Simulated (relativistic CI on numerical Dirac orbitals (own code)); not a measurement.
## Sg³⁺: what numerical and physical settings do to a radial Dirac CI calculation

Reference input:

```
atom Sg  Z=106  charge=3  electrons=103
nucleus A=269  rms_radius_fm=5.9666
hamiltonian dirac-coulomb  breit=on  qed=on  c_scale=1
orbitals kli  potential=per-configuration
slater_scale 1
correlation none
mixing on
grid step=0.0125 r_max=80.9
scf mixing=0.4 start=green max_iterations=150 tolerance=2e-08 node_fill=0.05
configurations
  [Rn] 5f14 6d3
  [Rn] 5f14 6d 7s2
end
```

Computed lowest total energy -40611.88014 Ha, first excitation 6499.4 cm⁻¹, 26 SCF steps. Runs with settings changed; * marks those that are bad on purpose (the QED terms keep the true α when c is scaled):

| Changed | Outcome | Lowest level | ΔE (Ha) | First excitation (cm⁻¹) | SCF steps | Message |
| --- | --- | --- | --- | --- | --- | --- |
| speed of light × 0.8, QED terms off | converged | 6d 7s2 2D_3/2 | -5880 | 12683.8 | 26 |  |
| start potential bare, grid step 0.03 | converged | 6d3 4F_3/2 | 0.000705 | 6499.3 | 54 |  |
| QED terms off | converged | 6d3 4F_3/2 | -46.1 | 6489.4 | 26 |  |
| Slater scale 1.2 | converged | 6d3 4F_3/2 | -0.0104 | 6165.8 | 26 |  |
| iteration limit 6 * | not converged |  |  |  | 6 | SCF of 1s2 2s2 2p6 3s2 3p6 3d10 4s2 4p6 4d10 4f14 5s2 5p6 5d10 5f14 6s2 6p6 6d3 did not converge |
| node fill of the KLI weights 50 * | converged | 6d3 4F_3/2 | 1.87 | 11087.8 | 28 |  |

With so few configurations and no correlation, terms lie too far apart (by 10 to 50 % near neutrality), their order can be wrong, and levels of other configurations are missing.
